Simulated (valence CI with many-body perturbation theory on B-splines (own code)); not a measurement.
## Ladder of approximations for At21+

Computed by configuration interaction combined with many-body perturbation theory (CI+MBPT): four valence electrons over a frozen Dirac-Fock core [Kr] 4d10 4f14, a basis of 11 s, 11 p, 9 d, 7 f, 5 g, 2 h, 1 i functions for each j, with the one-electron correlation potential Σ1 (screened to all orders), the two-electron term Σ2, the three-electron term Σ3, Breit, model QED; selected single and double excitations, second order for the rest (own B-spline code, finite nucleus).

No measured levels were compared; by estimate levels hold to about 250 cm⁻¹ or 0.2 % of their energy and the worst to 1 %, as in measured heavy ions of charge 2 to 7. The list stops below the first excitations out of the core.

Each rung adds one term. CI alone is the Dirac-Coulomb CI over the frozen core; QED comes last and gives the full result, which names the levels. Energies are above (5s^2 5p1/2^2) J=0 on the same rung, in eV.

Levels are named by their leading jj configuration (3d3/2^4 stands for four electrons in 3d with j = 3/2), which in mixed levels can hold well under half, so a name can repeat and another be missing.

```csv
Level,CI alone,+ Σ1,+ Σ2,+ Σ3,+ Breit,Full
(5s^2 5p1/2 5p3/2) J=1,35.916,36.470,36.826,36.842,36.415,36.446
(5s^2 5p1/2 5p3/2) J=2,38.189,38.747,39.026,39.034,38.603,38.634
(5s^2 5p3/2^2) J=2,75.867,76.982,77.578,77.595,76.743,76.803
(5s^2 5p3/2^2) J=0,80.843,81.966,82.385,82.394,81.549,81.608
```

Problem. How does the ionisation energy move along the ladder, and which term matters most?

Solution. CI alone 585.30, + Σ1 587.99, + Σ2 588.68, + Σ3 588.61, + Breit 587.77, + QED 587.76 eV. The largest step is Σ1, 2.69 eV. NIST lists 600 ± 30 eV (theoretical).

Cost: the run behind this took 97 s of wall time on one thread of AMD EPYC 7B13 (Zen 3). The host was shared with other jobs, which can slow a run.
